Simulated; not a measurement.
Gd+, configuration [Xe] 4f7 5d1 6p1 (not the ground configuration). All-electron calculation, scalar-relativistic Kohn-Sham, SCAN, spin-unpolarised, spherical densities, finite nucleus; meta-GGA in the generalised Kohn-Sham scheme; Fermi nuclear charge, rms radius 5.1569 fm. Program: a radial shooting solver on a logarithmic mesh with Libxc functionals.

Local quantities along the radius. ELF = 1/(1 + alpha^2) is the electron localisation function; alpha = (tau - tau_W)/tau_unif compares the Pauli kinetic energy density with that of the uniform gas; s = |grad rho|/(2 (3 pi^2)^(1/3) rho^(4/3)) is the reduced gradient. tau is taken from the large components.

| r (bohr) | ELF | alpha | s |
|---|---|---|---|
| 0.001785 | 0.999 | 0.02621 | 0.6542 |
| 0.002478 | 0.999 | 0.02941 | 0.5947 |
| 0.00344 | 0.999 | 0.03513 | 0.5608 |
| 0.004775 | 0.998 | 0.04544 | 0.5497 |
| 0.006629 | 0.996 | 0.06524 | 0.5610 |
| 0.009203 | 0.989 | 0.1071 | 0.5960 |
| 0.01277 | 0.959 | 0.2075 | 0.6547 |
| 0.01773 | 0.818 | 0.4717 | 0.7167 |
| 0.02462 | 0.468 | 1.067 | 0.6825 |
| 0.03417 | 0.332 | 1.418 | 0.4368 |
| 0.04744 | 0.565 | 0.8782 | 0.2796 |
| 0.06586 | 0.745 | 0.5848 | 0.3693 |
| 0.09142 | 0.562 | 0.8827 | 0.4953 |
| 0.1269 | 0.343 | 1.385 | 0.3201 |
| 0.1762 | 0.653 | 0.7288 | 0.2433 |
| 0.2446 | 0.694 | 0.6647 | 0.5062 |
| 0.3395 | 0.225 | 1.854 | 0.4719 |
| 0.4713 | 0.614 | 0.7931 | 0.1846 |
| 0.6542 | 0.674 | 0.6948 | 0.4789 |
| 0.9155 | 0.323 | 1.449 | 0.6152 |
| 1.271 | 0.490 | 1.020 | 0.5049 |
| 1.764 | 0.615 | 0.7915 | 0.8453 |
| 2.449 | 0.174 | 2.180 | 1.494 |
| 3.4 | 0.036 | 5.167 | 1.256 |
| 4.72 | 0.138 | 2.505 | 1.305 |
| 6.552 | 0.108 | 2.870 | 2.925 |
| 9.095 | 0.012 | 9.267 | 8.897 |
| 12.63 | 0.000 | 88.44 | 41.30 |

On this mesh the ELF has minima near r = 0.034, 0.13, 0.34, 0.92, 3.4 bohr, which separate the shells, and maxima near 0.066 (0.75), 0.21 (0.74), 0.56 (0.73), 1.5 (0.63), 5.5 (0.16).

Run time: the run behind this needed 0.17 s of wall time on one thread (processor not recorded).
